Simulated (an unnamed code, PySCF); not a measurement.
Torsion H5–B1–C2–C3 in C3H9B (SMILES BC(C)C); at each angle all else is relaxed with GFN2-xTB, and the levels are single points there.
Geometry at 30° (charge 0, multiplicity 1):
```json
[
 {"atom": "B", "x (Å)": "-0.3357", "y (Å)": "1.5794", "z (Å)": "0.2181"},
 {"atom": "C", "x (Å)": "0.0961", "y (Å)": "0.0715", "z (Å)": "0.3456"},
 {"atom": "C", "x (Å)": "0.1647", "y (Å)": "-0.6972", "z (Å)": "-0.9802"},
 {"atom": "C", "x (Å)": "1.3761", "y (Å)": "-0.1761", "z (Å)": "1.1529"},
 {"atom": "H", "x (Å)": "-1.0498", "y (Å)": "1.9117", "z (Å)": "-0.6457"},
 {"atom": "H", "x (Å)": "0.0039", "y (Å)": "2.3609", "z (Å)": "1.0183"},
 {"atom": "H", "x (Å)": "-0.7344", "y (Å)": "-0.3694", "z (Å)": "0.9234"},
 {"atom": "H", "x (Å)": "0.3464", "y (Å)": "-1.7570", "z (Å)": "-0.8061"},
 {"atom": "H", "x (Å)": "0.9756", "y (Å)": "-0.3121", "z (Å)": "-1.5951"},
 {"atom": "H", "x (Å)": "-0.7636", "y (Å)": "-0.5938", "z (Å)": "-1.5364"},
 {"atom": "H", "x (Å)": "2.2373", "y (Å)": "0.2276", "z (Å)": "0.6243"},
 {"atom": "H", "x (Å)": "1.5414", "y (Å)": "-1.2422", "z (Å)": "1.3035"},
 {"atom": "H", "x (Å)": "1.3184", "y (Å)": "0.3038", "z (Å)": "2.1267"}
]
```
Energies count from the point at 30°.

Frozen-core correlation. CBS(a, b) extrapolates the correlation energy as X⁻³ and adds the Hartree–Fock energy of set b. Rows in 6-31G* carry no dispersion term and start afresh at each structure (6-31G* with six Cartesian d functions).

The values were computed with the unnamed code; PySCF for 6-31G* rows. Each number belongs to the level named beside it.

Energies in kcal/mol.

```
dihedral (°)  PBE/def2-TZVPP  BLYP/def2-TZVPP  M06-2X/6-31G*  MP2/cc-pVTZ  SCS-MP2/cc-pVQZ  MP2/CBS(cc-pVTZ, cc-pVQZ) + ΔCCSD(T)/cc-pVDZ
------------  --------------  ---------------  -------------  -----------  ---------------  --------------------------------------------
0                       0.43             0.37           0.31         0.32             0.32                                          0.37
30                      0.00             0.00           0.00         0.00             0.00                                          0.00
60                      0.52             0.47           0.37         0.36             0.38                                          0.44
90                      0.35             0.35           0.15         0.10             0.22                                          0.30
120                     0.75             0.69           0.56         0.51             0.59                                          0.68
150                     0.35             0.34           0.16         0.11             0.23                                          0.31
180                     0.40             0.35           0.30         0.33             0.32                                          0.37
210                     0.04             0.04           0.02         0.03             0.03                                          0.03
240                     0.51             0.46           0.35         0.34             0.36                                          0.42
270                     0.30             0.32           0.12         0.05             0.18                                          0.25
300                     0.75             0.69           0.56         0.51             0.59                                          0.68
330                     0.31             0.31           0.12         0.07             0.19                                          0.26
```
